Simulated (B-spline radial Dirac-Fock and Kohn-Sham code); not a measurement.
Method: independent-particle radiative and Coulomb Auger rates from relativistic LDA hole-state orbitals, with Dirac-Fock energies. Computed with a radial atomic solver. Free neutral atoms.

Q: Order these holes by natural width, smallest first.
A. Al K (1s)
B. Md M5 (3d5/2)
C. Ra M4 (3d3/2)
D. Eu M4 (3d3/2)
E. Fr L3 (2p3/2)

A: A (0.398 eV), D (1.26 eV), C (3.29 eV), B (4.81 eV), E (7.04 eV).
